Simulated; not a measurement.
Input:

Input:
```yaml
crystal:
  periodic: [false, false, false]
  atoms:
    - {symbol: Hf, position_ang: [0.11165211, -0.07611599, 0.15421151]}
    - {symbol: O, position_ang: [0.89423775, 0.03190528, -1.41192347]}
    - {symbol: F, position_ang: [-1.68809485, 0.58056766, 0.02135096]}
basis:
  gaussian:
    orbitals: def2-TZVPD
hamiltonian:
  xc: {name: SVWN5}
magnetization: {spin_polarized: true, initial_magnetization: 1}
output: {forces: true}
```

Problem. What final total energy does it print?

Solution. -221.98151 Eh (SVWN5/def2-TZVPD). The basis has 123 functions.
